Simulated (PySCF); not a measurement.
Isomers C$_{5}$H$_{11}$ClOSi$_{2}$:

A. `CCC(C(=O)Cl)=C([SiH3])[SiH3]`
B. SMILES [SiH2](/C(C=C)=C\[SiH2]OC)Cl
C. SMILES CC/C([SiH3])=C(/[SiH3])C(=O)Cl

Spectrum 1. ¹H NMR (300 MHz, computed): δ 4.46 (s, 3H), 4.39 (s, 3H), 2.89 (q, 2H), 1.30 (t, 3H). ¹³C{¹H} NMR (computed): δ 181.0 (C), 181.0 (C), 166.2 (C), 34.5 (CH2), 16.5 (CH3).

Spectrum 2. ¹H NMR (300 MHz, computed): δ 4.41 (s, 3H), 4.31 (s, 3H), 2.58 (q, 2H), 1.18 (t, 3H). ¹³C{¹H} NMR (computed): δ 177.1 (C), 175.6 (C), 148.9 (C), 39.9 (CH2), 17.1 (CH3).

Spectrum 3. ¹H NMR (300 MHz, computed): δ 6.95 (t, 1H), 6.67 (m, 1H), 5.71 (m, 1H), 5.61 (m, 1H), 5.31 (d, 2H), 5.23 (s, 2H), 3.87 (s, 3H). ¹³C{¹H} NMR (computed): δ 163.2 (C), 159.0 (CH), 152.4 (CH), 125.2 (CH2), 54.1 (CH3).

Fast rotation and ring inversion assumed for equivalent nuclei, one computed conformer, relativity neglected, isolated molecule. GIAO PBE0/pcSseg-1 shieldings; geometry from GFN2-xTB; PySCF 2.14.0 with density-fitted response routines.

Scale: ¹H (σ = 31.72 ppm) and ¹³C (σ = 186.93 ppm) against TMS (reference shieldings calculated alike). Where no couplings were computed, multiplicities follow the n + 1 count of equivalent neighbours, and m marks all less simple cases (inequivalent or close neighbours, rings, F or P nearby). Shifts are as computed. Against solution values, carbons near 30 ppm lie about +3 ppm off and those near 130 ppm about +5 ppm; carbons on Cl a further +6 ppm. Of 1211 compounds with measured shifts, 218 miss one by over three times the rms of a fit or turn the order of signals round; such compounds aren't used in these exercises. Carbons bonded to Cl come out too deshielded.

**Question.** Which spectrum belongs to which compound?

**Answer.** 1–A, 2–C, 3–B.

- Spectrum 1 (A): 5 ¹³C signals; δC 181.0 is a β carbon of a C=C–C=O unit; δC 34.5 is an allylic sp3 CH2.
- Spectrum 2 (C): 5 ¹³C signals; δC 175.6 is a β carbon of a C=C–C=O unit; δC 148.9 is an α carbon of a C=C–C=O unit.
- Spectrum 3 (B): 5 ¹³C signals; δC 163.2 is a fully substituted alkene carbon; δC 159.0 is an alkene CH.

Cost: 3 timed runs behind this (PBE0/pcSseg-1 NMR shielding; inputs of 20 atoms) took 51 s to 1.7 min of wall time each, on one thread of Arm Neoverse N1 or Arm Neoverse V1. The hosts were shared, so the times are rough.
